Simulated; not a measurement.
All-electron atom: Bk0.25+ in [Rn] 5f6.75 7s2 7p2 (fractional occupations, a model configuration).

Calculated with a radial shooting solver on a logarithmic mesh with Libxc functionals: scalar-relativistic Kohn-Sham, PBE, spin-unpolarised, spherical densities, point nucleus.

Energy parts (hartree):
part                       energy
total                 -32076.6542
kinetic                38747.6390
electron-nucleus      -82081.8321
Hartree                11776.7387
exchange-correlation    -519.1998

Orbitals (lengths in bohr, moments of r in powers of bohr; r(90%) holds 90 % of the orbital's charge):
| orbital | occ. | eigenvalue (hartree) | r(90%) |
|---|---|---|---|
| 1s | 2 | -4865.291 | 0.0234 |
| 2s | 2 | -929.1388 | 0.0827 |
| 2p | 6 | -755.5187 | 0.0819 |
| 3s | 2 | -239.0690 | 0.200 |
| 3p | 6 | -191.5252 | 0.212 |
| 3d | 10 | -153.9077 | 0.200 |
| 4s | 2 | -63.30007 | 0.419 |
| 4p | 6 | -47.82117 | 0.460 |
| 4d | 10 | -33.50552 | 0.487 |
| 4f | 14 | -18.75711 | 0.495 |
| 5s | 2 | -14.91366 | 0.845 |
| 5p | 6 | -10.00308 | 0.963 |
| 5d | 10 | -5.17096 | 1.14 |
| 6s | 2 | -2.58155 | 1.83 |
| 6p | 6 | -1.36562 | 2.28 |
| 5f | 6.75 | -0.75072 | 1.75 |
| 7s | 2 | -0.34813 | 4.67 |
| 7p | 2 | -0.15144 | 6.49 |

The highest occupied level is 7p at -4.121 eV. The density falls to 0.001 e/bohr^3 at r = 5.59 bohr. Summed over all electrons, <r^2> = 114.3 bohr^2, which gives a Langevin (diamagnetic) susceptibility term of -90.6 x 10^-6 cm^3/mol.

Time and hardware: the run behind this took 0.26 s of wall time on one thread (processor not recorded).
